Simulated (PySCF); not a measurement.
**Worked example: chemical shift, span and skew from a shielding tensor**

NaF, SMILES [Na][F]. Atoms are numbered in the order given.

```xyz
2

Na     0.0000     0.0000    -0.8710
F      0.0000     0.0000     1.0646
```

The structure is a stationary point at B3LYP-D3(BJ)/def2-TZVPD.

GIAO shieldings from PBE/pcSseg-2 (PySCF), non-relativistic, no solvent. The symmetric part of the tensor of F2 has the principal values 392.1, 392.1, 482.6 ppm. The same nucleus in CFCl3 has σ = 132.0 ppm at this level (PySCF, at its B3LYP-D3(BJ)/def2-TZVP geometry).

Task: Work out the isotropic shielding, the ¹⁹F shift against CFCl3, the span and the skew.

Result: 
σ(iso) = (σ11 + σ22 + σ33)/3 = 422.3 ppm. δ = σ(ref) − σ(iso) = 132.0 − (422.3) = -290.3 ppm.
Span Ω = σ33 − σ11 = 90.5 ppm. Skew κ = 3(σ(iso) − σ22)/Ω = 1.00, an axial tensor. These values hold for an isolated NaF molecule, as in the gas. In the rock-salt crystal each fluoride sits on a cubic site, where the span vanishes by symmetry, and in water NaF splits into solvated ions.
